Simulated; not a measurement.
Trial structure: Ge2H4Si2, drawn as [Si@H]12[Si@@H]3[Ge@H]1[Ge@H]23.

```xyz
8

Ge     0.7295     0.4273    -1.0869
Ge    -0.3513     0.7930     1.0698
Si     0.6013    -1.2326     0.5495
Si    -1.1975    -0.6901    -0.5222
H      2.2708     0.2648    -1.1185
H     -1.7146     1.5303     1.0939
H      1.9779    -1.1971     1.0658
H     -2.3161     0.1044    -1.0514
```
Charge 0, spin multiplicity 1.

Task: Does this structure survive relaxation with PBE0/def2-TZVP, restricted, and what comes out?

Result: After 13 energy evaluations the energy has fallen by 86.8 kcal/mol and it rearranges, SMILES [SiH]1=[SiH][GeH]=[GeH]1. Against the intended bonding: No longer counted as bonds: Ge1–Si3 (2.33 → 3.08 Å), Ge2–Si4 (2.33 → 3.08 Å). The end point (C2): minimum.

Final geometry:
```xyz
8

Ge     0.6847     0.9481    -1.1801
Ge    -0.0194     1.1987     1.1503
Si     0.1851    -1.1437     1.0250
Si    -0.8073    -0.8643    -0.9970
H      2.1162     0.3237    -1.1380
H     -1.5534     1.4921     1.1127
H      1.6149    -1.5598     0.8662
H     -2.2207    -0.3949    -0.8391
```

Another start of this set ends 6.94 kcal/mol lower at this level (bonds 2 Ge–H, 4 Ge–Si, 3 H–Si, 1 Si–Si; C1). Bonds are judged by distance (1.2 times the sum of covalent radii, 1.32 for bridging hydrogen, 1.5 where pieces are held stiffly; atoms across a flat four-ring of two O, N, S or halogen bridges, and doubly bridged s-block atoms, are not joined).
